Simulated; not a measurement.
Consider the substitution at a C–O bond: `C[O][GeH]([Cl])[O]C` + `OCCO` → `COCCO` + `C[O][GeH]([OH])[Cl]`.

Calculated with an electronic-structure code (gas phase, PBE0-D4/def2-TZVP geometries, no zero-point term in ΔE). CCSD(T)/CBS is the MP2 limit (def2-TZVPP, def2-QZVPP) plus CCSD(T) − MP2 in def2-TZVPP, frozen cores. This one scheme is used for every species. Functionals use def2-TZVPP. B3LYP here is the variant with VWN-RPA as its local correlation; programs differ in this. For Ge outer-core shells are correlated without core-valence functions, which leaves a few kJ/mol of doubt a bond. Scalar relativity is left out up to krypton. One conformer a species, not always the lowest.

```json
{"level": "B3LYP-D4", "ΔE (kcal/mol)": "-3.7"}
{"level": "SCS-MP2/def2-QZVPP", "ΔE (kcal/mol)": "-4.2"}
```

Task: What does CCSD(T)/CBS give? (Estimate.)

Result: the program gave: -3.9 kcal/mol. The listed levels differ from it by 0.2, -0.3 kcal/mol.

Largest T1 diagnostic among the species: 0.011.

CCSD(T)/CBS has its own doubt, a few kJ/mol and more with outer-core shells, so smaller differences from it don't rank the levels.

Wall time of a run on species here: PBE0-D4/def2-TZVP vibrational analysis, 3.1 min. It ran on 4 threads of Intel Xeon Platinum 8259CL. Shared host; development build.
